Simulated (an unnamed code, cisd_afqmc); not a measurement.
System: AlH2I, charge 0, singlet. AlH2I (SMILES [AlH2][I]).
B3LYP-D3(BJ)/def2-TZVP minimum from the unnamed code:
```xyz
4

Al    -1.0179    -1.5971     0.2867
H     -0.4992    -2.6121     1.3671
H     -2.3151    -1.8034    -0.5744
I      0.3028     0.4750    -0.0853
```

Total energies in def2-SVP, 12 correlated electrons, 14 frozen orbitals. UHF or UKS for unpaired electrons; spin-orbit terms are left out. Correlated methods leave the cores frozen (noble-gas shells, and filled d and f shells in the p block). Past Kr the def2 sets carry scalar-relativistic core potentials. AFQMC is phaseless with a CISD trial state; ± is one standard error, without the phaseless bias. Outlying blocks are dropped, and bars are widened where a walk drifts. Over all cases where full CI ran beside it in this data, AFQMC minus full CI had a median of +0.1 mEh and passed +0.4 mEh in a tenth of the cases. Spin-orbit terms, left out, reach several kcal/mol for Br and I, and more for heavier atoms.

| method | program | energy (Eh) | minus CCSDTQ (mEh) |
|---|---|---|---|
| HF | unnamed code | -539.70649 | 191.96 |
| MP2 | unnamed code | -539.86823 | 30.23 |
| CCSD | unnamed code | -539.89396 | 4.50 |
| CCSD(T) | unnamed code | -539.89761 | 0.84 |
| CCSDT(Q) | unnamed code | -539.89845 | 0.00 |
| CCSDTQ | unnamed code | -539.89846 | 0.00 |
| AFQMC/CISD | cisd_afqmc | -539.8985 ± 0.0002 | 0.0 ± 0.2 |

Rough core times of the unnamed code's runs on a shared machine: CCSD(T) under 20 s, CCSDT(Q) under 20 s, CCSDTQ 10 min.
